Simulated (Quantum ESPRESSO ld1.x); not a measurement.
The mendelevium ion Md24+, 77 electrons, occupied as [Xe] 4f14 5d9. Calculated with ld1.x of Quantum ESPRESSO 7.5: Dirac Kohn-Sham, relativistic LDA (MacDonald-Vosko exchange, VWN5 correlation), spin-unpolarised, spherical densities, point nucleus; open shells fill j = l - 1/2 first.

Normalised radial functions P(r) = r R(r) (large component), r in bohr:

```
   r/bohr * 5p1/2, o 5d3/2, + 5d5/2 (the largest magnitude, 1.58, reaches the edge; | marks zero, & curves that meet)
 0.001875                             &*
 0.002775                             & *
  0.00414                             &  *
 0.006176                             &   *
 0.009213                             &     *
  0.01363                             |&      *
  0.02034                             | &      *
  0.03035                             |   &  *
  0.04491                             *      +o
    0.067                    *        |         +o
  0.09995                   *         |       o+
   0.1491                         o + |    *
   0.2207              o+             |                *
   0.3292                      + o *  |
   0.4911  *                          |                 +o
   0.7268          *                  |                      o+
    1.084                         *   |        &
    1.617                             *&
```

5p1/2: eigenvalue -931.59 eV, 3 radial nodes at r = 0.0446, 0.134, 0.318 bohr, <r> = 0.555 bohr, 90 % of the charge inside 0.783 bohr. 5d3/2: eigenvalue -694.19 eV, 2 radial nodes at r = 0.134, 0.357 bohr, <r> = 0.653 bohr, 90 % of the charge inside 0.929 bohr. 5d5/2: eigenvalue -675.19 eV, 2 radial nodes at r = 0.140, 0.369 bohr, <r> = 0.671 bohr, 90 % of the charge inside 0.954 bohr.

Time and hardware: the calculation behind this needed 0.87 s of wall time on one thread of Intel Xeon at 2.6 GHz. The host was shared, so the time is rough.
